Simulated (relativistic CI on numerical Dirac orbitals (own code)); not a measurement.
**Radial parameters of Th LVII**

These numbers are calculated, not measured: Dirac-Coulomb-Breit CI, separate exchange-only KLI orbitals for each configuration, a model potential for QED, unscaled Slater integrals (own radial code, finite nucleus).

Slater integrals F^k, G^k are unscaled and averaged over j, outside the closed core [Ar] 3d10; ζ comes from projecting the Hamiltonian with its Breit term on Σ l·s of the shell.

- 4s2 4p4: F^2(4p,4p) = 324940, ζ(4p) = 1.4659e+06 cm⁻¹; <r>(4p) = 0.3097, <r^2>(4p) = 0.1089 (bohr units).
- 4s 4p5: G^1(4s,4p) = 425150, ζ(4p) = 1.4651e+06 cm⁻¹; <r>(4s) = 0.299, <r^2>(4s) = 0.1008, <r>(4p) = 0.3097, <r^2>(4p) = 0.109 (bohr units).
- 4s2 4p3 4d: F^2(4p,4p) = 324890, ζ(4p) = 1.4673e+06, F^2(4p,4d) = 321590, G^1(4p,4d) = 393800, G^3(4p,4d) = 253410, ζ(4d) = 180180 cm⁻¹; <r>(4p) = 0.3097, <r^2>(4p) = 0.109, <r>(4d) = 0.3073, <r^2>(4d) = 0.1081 (bohr units).

Averages of the first 10 configurations, taken without configuration mixing, which lowers the lowest level and can move excited configurations by several eV; other configurations of the list can lie among them:

| Configuration | Parity | States | Average energy above the lowest level (eV) |
| --- | --- | --- | --- |
| 4s2 4p4 | even | 15 | 185.7 |
| 4s 4p5 | odd | 12 | 524.8 |
| 4s2 4p3 4d | odd | 200 | 528.8 |
| 4p6 | even | 1 | 878.5 |
| 4s2 4p3 4f | even | 280 | 805.7 |
| 4s 4p4 4d | even | 300 | 861.5 |
| 4s 4p4 4f | odd | 420 | 1138.8 |
| 4s2 4p2 4d 4f | odd | 2100 | 1149.8 |
| 4p5 4d | odd | 60 | 1208.8 |
| 4s 4p3 4d2 | odd | 1800 | 1202.4 |

Timing: the run behind this needed 2.4 s of wall time on one thread of Arm Neoverse V2. The host was shared with other jobs, which can slow a run.
